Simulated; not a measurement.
Reactions of GeH6O2Si, SMILES `O[SiH2][GeH2][OH]`.

Computed with an electronic-structure code on PBE0-D4/def2-TZVP structures; ΔE is electronic, products minus reactants. CCSD(T)/CBS adds triple-zeta CCSD(T) − MP2 to the extrapolated MP2 energy (def2 sets, frozen cores). This one scheme is used for every species, atoms too. Functionals use def2-TZVPP. Open shells (•) are unrestricted, without spin–orbit coupling. For Ge, Se outer-core shells are correlated without core-valence functions, so the limit isn't a true one: a few kJ/mol of doubt a bond, and 10 to 20 or more in all where bonds break to atoms. Scalar relativity is left out up to krypton. One conformer a species, not always the lowest.

```tsv
reaction	PBE0-D4 (kJ/mol)
`O[SiH2][GeH2][OH]` + H₂ → `O[SiH2][GeH3]` + H₂O	-12
`O[SiH2][GeH2][OH]` + `N[SiH](O)O` → `[OH][GeH2][NH][SiH](O)O` + silanol	-27
`O[SiH2][GeH2][OH]` → `[GeH2]` + `O[SiH2]O`	94
`O[SiH2][GeH2][OH]` + `C[SeH]` → `C[Se][GeH2][OH]` + silanol	-61
`O[SiH2][GeH2][OH]` + `C[SiH2][NH][ZnH]` → `O[SiH2][NH][ZnH]` + `C[SiH2][GeH2][OH]`	-33
`O[SiH2][GeH2][OH]` + H₂S → `O[SiH2][GeH2][SH]` + H₂O	-37
`O[SiH2][GeH2][OH]` + `S[SiH](Cl)Cl` → `O[SiH2]S[SiH](Cl)Cl` + `[OH][GeH3]`	-75
`O[SiH2][GeH2][OH]` + SiH₄ → `[OH][GeH2][SiH2][SiH3]` + H₂O	53
`O[SiH2][GeH2][OH]` + `CC(=N)O` → `CC(=N)O[SiH2]O` + `[OH][GeH3]`	-98
`O[SiH2][GeH2][OH]` + H• → `O[SiH][GeH2][OH]`• + H₂	-72
```

Question: Give the CCSD(T)/CBS values in the same order. (An estimate is asked.)

Answer: the program gave: -9, -39, 79, -67, -33, -33, -78, 66, -111, -70 kJ/mol.

Largest T1 diagnostic: 0.014, for `O[SiH2][NH][ZnH]`.

Wall-clock times of runs on species here (2 to 13 atoms): PBE0-D4/def2-TZVPP single point (24 runs), 0.05 to 12 s each on 2 to 4 threads, plus one NVIDIA H100 GPU for 3 of the runs; PBE0-D4/def2-TZVP vibrational analysis (17 runs), 0.15 s to 5.6 min each on 2 to 4 threads. They ran on various AMD EPYC, Arm Neoverse and Intel Xeon processors (where recorded). Some hosts and some GPUs were shared, and the program was a development build.
